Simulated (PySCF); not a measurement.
Ge(H)(Cl)2(vinyl) (C2H4Cl2Ge), SMILES C=[CH][GeH]([Cl])[Cl]. Atoms are numbered in the order given.

```xyz
9

Ge     0.1219    -0.3077    -0.3869
Cl     0.4363     1.8296    -0.4788
Cl     1.3111    -1.0949     1.2396
C     -1.7370    -0.6283    -0.0052
C     -2.6323     0.3591     0.1146
H      0.6818    -0.9161    -1.6741
H     -2.0405    -1.6754     0.1269
H     -3.6852     0.1515     0.3387
H     -2.3470     1.4110    -0.0024
```

The structure is a stationary point at r2SCAN-D4/def2-SVP. This is a generated structure with no PubChem entry under its InChIKey; it may be hypothetical. The values are those of a single conformer.

Computed with ωB97X/def2-TZVP in PySCF.

Atomic charges (e):

```tsv
atom	IAO	meta-Löwdin
Ge1	0.92	0.82
Cl2	-0.32	-0.32
Cl3	-0.33	-0.32
C4	-0.42	-0.33
C5	-0.24	-0.19
H6	-0.09	-0.06
H7	0.16	0.13
H8	0.16	0.13
H9	0.16	0.13
```
